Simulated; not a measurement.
A set of 12 reactions (redistribution), with CCSD(T)/CBS values in kJ/mol:

| reaction | ΔE |
| --- | --- |
| `[CH3][SnH]([F])[Cl]` + `NB(F)Br` → `[CH3][SnH]([NH2])[F]` + `FB(Cl)Br` | 140.5 |
| `[OH][Ti]12345678([Cl])([C@H]9[C@@H]1[C@@H]2[C@@H]3[C@H]94)[C@H]1[C@@H]5[C@@H]6[C@@H]7[C@H]18` + `N[SiH](F)Cl` → `[F][Ti]12345678([Cl])([C@H]9[C@@H]1[C@@H]2[C@@H]3[C@H]94)[C@H]1[C@@H]5[C@@H]6[C@@H]7[C@H]18` + `N[SiH](O)Cl` | -9.1 |
| `C[SiH](C)P` + `C[Si](C)(Cl)C#N` → `C[SiH](C)C#N` + `C[Si](C)(P)Cl` | -7.6 |
| `CO[SiH](C)[SeH]` + `OC(F)(F)[SiH3]` → `CO[SiH](C)F` + `OC(F)([SiH3])[SeH]` | -65.3 |
| `C[SiH](C)P` + `O[SiH]1[CH2][AlH]1` → `C[SiH](O)P` + `C[SiH]1[CH2][AlH]1` | -6.5 |
| `CO[SiH](C)[SeH]` + `NB(O)CO` → `NB([SeH])CO` + `CO[SiH](C)O` | 8.8 |
| `CO[SiH](C)[SeH]` + `[SH][Hf]([Cl])([Cl])[Cl]` → `C[SiH](S)[SeH]` + `C[O][Hf]([Cl])([Cl])[Cl]` | -22.7 |
| `[OH][Ti]12345678([Cl])([C@H]9[C@@H]1[C@@H]2[C@@H]3[C@H]94)[C@H]1[C@@H]5[C@@H]6[C@@H]7[C@H]18` + `[NH]=[V]([NH2])([Cl])[Cl]` → `[Cl][Ti]12345678([Cl])([C@H]9[C@@H]1[C@@H]2[C@@H]3[C@H]94)[C@H]1[C@@H]5[C@@H]6[C@@H]7[C@H]18` + `[NH]=[V]([NH2])([OH])[Cl]` | -22.1 |
| `CO[SiH](C)[SeH]` + `C[SiH](O)S` → `C[SiH](S)[SeH]` + `CO[SiH](C)O` | 0.7 |
| `[CH3][SnH]([F])[Cl]` + `CSB(F)F` → `C[S][SnH]([CH3])[F]` + `FB(F)Cl` | 22.6 |
| `[CH3][SnH]([F])[Cl]` + `C#CC1[SiH2]S1` → `C#[C][SnH]([CH3])[Cl]` + `FC1[SiH2]S1` | 125.3 |
| `[CH3][SnH]([F])[Cl]` + `N[SiH](N)N` → `[NH2][SnH]([F])[Cl]` + `C[SiH](N)N` | 59.5 |

Program: an electronic-structure code. Geometries: PBE0-D4/def2-TZVP. ΔE: electronic, gas phase. CCSD(T)/CBS adds triple-zeta CCSD(T) − MP2 to the extrapolated MP2 energy (def2 sets, frozen cores). DFT in def2-TZVPP. B3LYP here is the variant with VWN-RPA as its local correlation; programs differ in this. Elements past krypton have def2 core potentials. For Br, Hf, Se, Sn, Ti, V outer-core shells are correlated without core-valence functions, which leaves a few kJ/mol of doubt a bond. Scalar relativity is left out up to krypton. Each species was taken in one conformer, which may not be the lowest.

(1) Give the mean, mean absolute and largest difference (level minus CCSD(T)/CBS, kJ/mol) for: r2SCAN-D4, PBE0-D4, B2PLYP, PBE0, B3LYP, HF/def2-TZVPP, SCS-MP2/def2-TZVPP, CCSD/def2-TZVPP, CCSD(T)/def2-TZVPP, HF/def2-QZVPP, MP2/def2-QZVPP, SCS-MP2/def2-QZVPP, MP2/CBS(def2), CCSD/CBS(def2). (Best estimate.)

The largest T1 diagnostic in the set is 0.030, for `[NH]=[V]([NH2])([OH])[Cl]` (customary mark 0.02).

CCSD(T)/CBS is a level of theory with its own doubt, and the functionals carry their triple-zeta basis error, so these figures describe this set and don't rank the functionals.

Results:

(1) The calculation gave: 
| level | mean | mean absolute | largest |
| --- | --- | --- | --- |
| r2SCAN-D4 | 2.2 | 3.9 | 9.3 |
| PBE0-D4 | 1.9 | 4.2 | 16.1 |
| B2PLYP | 1.1 | 2.5 | 9.1 |
| PBE0 | 1.9 | 4.7 | 16.0 |
| B3LYP | 1.8 | 4.2 | -10.3 |
| HF/def2-TZVPP | 2.8 | 6.8 | 23.1 |
| SCS-MP2/def2-TZVPP | -0.4 | 2.6 | 11.6 |
| CCSD/def2-TZVPP | -0.5 | 2.7 | -8.5 |
| CCSD(T)/def2-TZVPP | -1.0 | 2.4 | -9.2 |
| HF/def2-QZVPP | 3.1 | 6.3 | 23.7 |
| MP2/def2-QZVPP | 0.8 | 3.0 | 8.6 |
| SCS-MP2/def2-QZVPP | 0.3 | 2.2 | 9.4 |
| MP2/CBS(def2) | 1.1 | 2.9 | 11.4 |
| CCSD/CBS(def2) | 0.6 | 1.4 | 3.9 |

Wall-clock times of runs on species here (4 to 24 atoms): PBE0-D4/def2-TZVPP single point (38 runs), 1.2 to 13 s each on 2 to 11 threads, plus one NVIDIA H100 GPU for 6 of the runs; r2SCAN-D4/def2-TZVPP single point (38 runs), 2 to 19 s each on 2 to 11 threads, plus one NVIDIA H100 GPU for 6 of the runs; MP2/def2-QZVPP single point (38 runs), 4.9 to 89 s each on 2 to 11 threads, plus one NVIDIA H100 GPU for 7 of the runs; PBE0-D4/def2-TZVP relaxation (38 runs), 7.5 to 92 s each on 2 to 11 threads, plus one NVIDIA H100 GPU for 8 of the runs; CCSD(T)/def2-TZVPP single point (38 runs), 2.3 s to 9.3 min each on 2 to 11 threads, plus one NVIDIA H100 GPU for 8 of the runs; PBE0-D4/def2-TZVP vibrational analysis (28 runs), 17 s to 4.1 min each on 2 to 4 threads, plus one NVIDIA H100 GPU for 2 of the runs. They ran on various AMD EPYC, Arm Neoverse and Intel Xeon processors (where recorded). Some hosts and some GPUs were shared, so the times are rough. The program was a development build.
